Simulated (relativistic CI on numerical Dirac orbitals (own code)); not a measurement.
**Ts⁹⁹⁺: q coefficients and field-shift factors**

Calculated at this level of theory: Dirac-Coulomb-Breit CI, separate exchange-only KLI orbitals for each configuration, derivatives by finite differences, unscaled Slater integrals, QED left out (own radial code, finite nucleus).

Configuration list (outside the closed core [Ne]): 3s2 3p6, 3s2 3p5 3d, 3s2 3p4 3d2, 3s 3p6 3d, 3p6 3d2, 3s 3p5 3d2, 3s2 3p4 3d 4s, 3s2 3p5 4s. Levels of other configurations are missing.

With x = (α/α₀)² − 1 an excitation energy changes as ω = ω₀ + qx; K = 2q/ω₀ is the relative enhancement. Terms are leading LS components, so labels can repeat. The field-shift factor is F = δν/δ⟨r²⟩ for the transition from the lowest level.

Lowest level 3s2 3p6 1S_0.

| Level | ω₀ (cm⁻¹) | q (cm⁻¹) | K | F (GHz/fm²) |
| --- | --- | --- | --- | --- |
| 3s2 3p5 3d 3P°_0 | 3651173 | 478700 | 0.262 | 1540 |
| 3s2 3p5 3d 3P°_1 | 3834051 | 475500 | 0.248 | 1570 |
| 3s2 3p5 3d 3F°_3 | 3836932 | 430400 | 0.224 | 1580 |
| 3s2 3p5 3d 3D°_2 | 3913177 | 462900 | 0.237 | 1570 |
| 3s2 3p4 3d2 5D_0 | 7447410 | 1.003e+06 | 0.269 | 3260 |
| 3s2 3p4 3d2 3F_3 | 7582116 | 957800 | 0.253 | 3270 |
| 3s2 3p4 3d2 5D_1 | 7586221 | 998400 | 0.263 | 3250 |
| 3s2 3p4 3d2 3G_4 | 7633908 | 924400 | 0.242 | 3270 |
| 3s2 3p4 3d2 3F_2 | 7639255 | 981900 | 0.257 | 3250 |
| 3s2 3p4 3d2 3F_2 | 7846794 | 1.006e+06 | 0.256 | 3230 |
| 3s2 3p4 3d2 3P_2 | 8068596 | 1.03e+06 | 0.255 | 3290 |
| 3s2 3p4 3d2 3P_0 | 8369160 | 1.083e+06 | 0.259 | 3270 |
| 3s2 3p5 3d 3F°_4 | 8923986 | 5.912e+06 | 1.32 | 3720 |

At this charge energies of transitions that change n are usually good to better than 1 %, and those within a shell (Δn = 0) to a few per cent.
